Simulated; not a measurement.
`C/C(F)=C\O` + `BC` → `CB/C(F)=C\O` + CH₄  (formal exchange of groups at a C–C bond)

Gas-phase electronic energies from the program, PBE0-D4/def2-TZVP geometries. CCSD(T)/CBS adds triple-zeta CCSD(T) − MP2 to the extrapolated MP2 energy (def2 sets, frozen cores). This one scheme is used for every species. Double bonds are as drawn, so ΔE can hold a change between cis and trans. One conformer a species, not always the lowest.

```tsv
species	HF/CBS(def2) energy (Eh)
`C/C(F)=C\O`	-290.91841
`BC`	-65.47172
`CB/C(F)=C\O`	-316.19741
CH₄	-40.21695
```

Task: Work out ΔE.

Result: ΔE = (-316.19741) + (-40.21695) − (-290.91841) − (-65.47172) = -0.02423 Eh = -63.6 kJ/mol. CCSD(T)/CBS gives -72.3 kJ/mol.

Largest T1 diagnostic among the species: 0.013.

From PBE to PBE0 (25 % exact exchange), in def2-TZVPP and without D4, ΔE moves by +6.1 kJ/mol. In def2-TZVPP, CCSD(T) changes the Hartree–Fock value by −8.0 kJ/mol (the triples alone add −2.9 kJ/mol) and MP2 changes it by −9.3 kJ/mol.

Wall times of runs on species here (5 to 12 atoms): PBE0-D4/def2-TZVPP single point (4 runs), 0.25 to 2.3 s each; CCSD(T)/def2-TZVPP single point (4 runs), 0.55 s to 3.2 min each. They ran on 2 to 4 threads of Arm Neoverse V2 (where recorded). Some hosts were shared, so the times are rough. The program was a development build.
